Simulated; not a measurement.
Input:

```yaml
crystal:
  periodic: [false, false, false]
  atoms:
    - { symbol: Si, position_ang: [0.288524, -0.177541, -0.015292] }
    - { symbol: H, position_ang: [0.242725, -1.014982, 2.823694] }
    - { symbol: "N", position_ang: [1.640013, 0.116186, -1.029781] }
    - { symbol: H, position_ang: [2.314274, -0.591931, -1.291805] }
    - { symbol: H, position_ang: [1.980581, 1.057431, -1.187203] }
    - { symbol: H, position_ang: [-0.309431, 1.166616, 0.252314] }
    - { symbol: F, position_ang: [-0.848453, -1.076354, -0.785373] }
    - { symbol: O, position_ang: [-0.078223, -0.156615, 3.123967] }
    - { symbol: H, position_ang: [-1.032709, -0.229911, 3.009677] }
magnetization:
  spin_polarized: true
  initial_magnetization: 1
basis:
  gaussian: { orbitals: def2-SVP }
hamiltonian:
  xc: pbe0
phonons: {}
```

Command:

```bash
$ dft run input.yaml --threads 2 --pin off --max-ram 3072MiB --backend cpu --events-out ev --progress --plain --runs-dir out
```

Hardware: 2 threads of Arm Neoverse V2 (shared host).

**Question.** Roughly how long does this run take, and how much memory?

**Answer.** 73 s, with a peak of 0.21 GiB, for 0 ionic steps.
